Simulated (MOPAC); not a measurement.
MOPAC input (AM1):

```
AM1 FORCE THERMO(298,298) PRECISE LET GEO-OK AUX(PRECISION=9) THREADS=1
ClCs

Cs    0.00000000 1    0.00000000 1   -0.67492363 1
Cl    0.00000000 1    0.00000000 1    2.23693163 1
```

Output:

```
 *******************************************************************************
 **                                                                           **
 **                              MOPAC v23.2.5                                **
 **                                                                           **
 *******************************************************************************
 ** MOPAC's Digital Object Identifier: https://doi.org/10.5281/zenodo.6511958 **
 **                                                                           **
 ** Please cite the open-source release paper for use of this MOPAC version:  **
 ** J. E. Moussa and J. J. P. Stewart (2026)                                  **
 ** MOPAC: An open-source semiempirical molecular orbital program             **
 ** J. Open Source Softw., 11(119), 8025, https://doi.org/10.21105/joss.08025 **
 *******************************************************************************

                              AM1 CALCULATION RESULTS

 *******************************************************************************
 *  AM1        - The AM1 Hamiltonian to be used
 *  GEO-OK     - OVERRIDE INTERATOMIC DISTANCE AND OTHER SAFETY CHECKS
 *  LET        - OVERRIDE SOME SAFETY CHECKS
 *  PRECISE    - TIGHTER CRITERIA TO BE USED
 *  FORCE      - FORCE CALCULATION SPECIFIED
 *  AUX        - OUTPUT AUXILIARY INFORMATION
 *  THERMO     - THERMODYNAMIC QUANTITIES TO BE CALCULATED
 *******************************************************************************
AM1 FORCE THERMO(298,298) PRECISE LET GEO-OK AUX(PRECISION=9) THREADS=1
 ClCs

   ATOM   CHEMICAL          X               Y               Z
  NUMBER   SYMBOL      (ANGSTROMS)     (ANGSTROMS)     (ANGSTROMS)

     1      Cs          0.00000000  *   0.00000000  *  -0.67492363  *
     2      Cl          0.00000000  *   0.00000000  *   2.23693163  *

          CARTESIAN COORDINATES

    NO.       ATOM           X           Y           Z

     1        Cs          0.0000      0.0000     -0.6749
     2        Cl          0.0000      0.0000      2.2369

 Cl: (AM1): M.J.S. DEWAR AND E. G. ZOEBISCH, THEOCHEM, 180, 1 (1988).
 Cs: (AM1): J. J. P. STEWART, J. MOL. MOD., 10, 155-164 (2004)

           Empirical Formula: Cs Cl  =     2 atoms

      MOLECULAR POINT GROUP   :   C*v

      RHF CALCULATION, NO. OF DOUBLY OCCUPIED LEVELS = 4

          HEAT OF FORMATION =     -48.513876 KCALS/MOLE

          CARTESIAN COORDINATE DERIVATIVES

   NUMBER  ATOM         X            Y            Z

     1      Cs     -0.033535     0.000000     0.000000
     2      Cl      0.033535     0.000000     0.000000

 DIPOLE           X         Y         Z       TOTAL
 POINT-CHG.   -11.842     0.000     0.000    11.842
 HYBRID        -0.055    -0.000    -0.000     0.055
 SUM          -11.897    -0.000     0.000    11.897

          GRADIENT NORM =   0.04743

          MOLECULAR WEIGHT =  168.36

          ROTATIONAL CONSTANTS IN CM(-1)

          A =    0.00000000   B =    0.07103888   C =    0.07103888

           PRINCIPAL MOMENTS OF INERTIA IN UNITS OF 10**(-40)*GRAM-CM**2

          A =        0.0000   B =      394.0483   C =      394.0483

          ORIENTATION OF MOLECULE IN FORCE CALCULATION

    NO.       ATOM         X         Y         Z

     1         Cs      -0.6132    0.0000    0.0000
     2         Cl       2.2987    0.0000   -0.0000

    FIRST DERIVATIVES WILL BE USED IN THE CALCULATION OF SECOND DERIVATIVES

    FOR POINT-GROUP C*v  THERE ARE  84 UNIQUE SYMMETRY FUNCTIONS.

(To convert to Hartree/Bohr^2, multiply by (10^(-21) x N x a0^2)/(4.184 x 627.51) =  0.0642)

           FORCE MATRIX IN MILLIDYNES/ANGSTROM

                 Cs  1      Cl  2
 ------------------------------
    Cs    1   0.083640
    Cl    2   0.083526   0.083412

          HEAT OF FORMATION =     -48.513876 KCALS/MOLE

          ZERO POINT ENERGY       0.102 KCAL/MOL

           NORMAL COORDINATE ANALYSIS (Total motion = 1 Angstrom)

   Root No.       1

                 1 Sig

                  71.2

           1   -0.2106
           2   -0.0000
           3    0.0000
           4    0.7894
           5    0.0000
           6   -0.0000

           MASS-WEIGHTED COORDINATE ANALYSIS (NORMAL COORDINATES)

   Root No.       1

                 1 Sig

                  71.2

           1   -0.4589
           2   -0.0000
           3    0.0000
           4    0.8885
           5    0.0000
           6   -0.0000

          DESCRIPTION OF VIBRATIONS

 VIBRATION          1    1Sig        ATOM PAIR     ENERGY CONTRIBUTION    RADIAL
 FREQUENCY            71.17         Cs1 -- Cl2        +100.0% (100.0%)    100.0%
 TRANSITION DIPOLE   2.4627
 TRAVEL (Ang.)       0.1840
 REDUCED MASS       27.9873
 EFFECTIVE MASS     50.8093
 FORCE CONSTANT      0.0835

      SYMMETRY NUMBER FOR POINT-GROUP C*v =  1

          SYSTEM IS A GROUND STATE

 ClCs

          MOLECULE IS LINEAR

          THERE ARE  1 GENUINE VIBRATIONS IN THIS SYSTEM
          THIS THERMODYNAMICS CALCULATION IS LIMITED TO
          MOLECULES WHICH HAVE NO INTERNAL ROTATIONS

                    CALCULATED THERMODYNAMIC PROPERTIES
                                          *
   TEMP. (K)   PARTITION FUNCTION   H.O.F.    ENTHALPY  HEAT CAPACITY ENTROPY
                                   KCAL/MOL   CAL/MOLE    CAL/K/MOL  CAL/K/MOL

 298.00  VIB.     0.3439D+01                   496.2582     1.9678     4.1197
         ROT.     0.2916D+04                   592.1869     1.9872    17.8408
         INT.     0.1003D+05                  1088.4450     3.9550    21.9605
         TRA.     0.2112D+28                  1480.4672     4.9680    41.2686
         TOT.                      -48.514    2568.9122     8.9230    63.2290

   *: NOTE: HEATS OF FORMATION ARE RELATIVE TO THE
            ELEMENTS IN THEIR STANDARD STATE AT 298K
              (=  Standard Enthalpy of Formation).

            Hvib:  Zero-point energy is not included.
                   frequencies of less than zero cm-1 are not included.
            Hrot = (3/2)RT
            Htra = (3/2)RT + pV = (5/2)RT

            Heat capacity is Cp, not Cv

          For more information, see: HTTP://OpenMOPAC.net/Manual/thermochemistry.html

           FORCE CONSTANT IN CARTESIAN COORDINATES (Millidynes/A)

    ATOM   CHEMICAL       X               Y               Z
   NUMBER   SYMBOL  FORCE CONSTANT  FORCE CONSTANT  FORCE CONSTANT

      1      Cs        0.083525        0.000212        0.000212
      2      Cl        0.083525        0.000212        0.000212

 **********************
 *                    *
 * JOB ENDED NORMALLY *
 *                    *
 **********************

 == MOPAC DONE ==
```
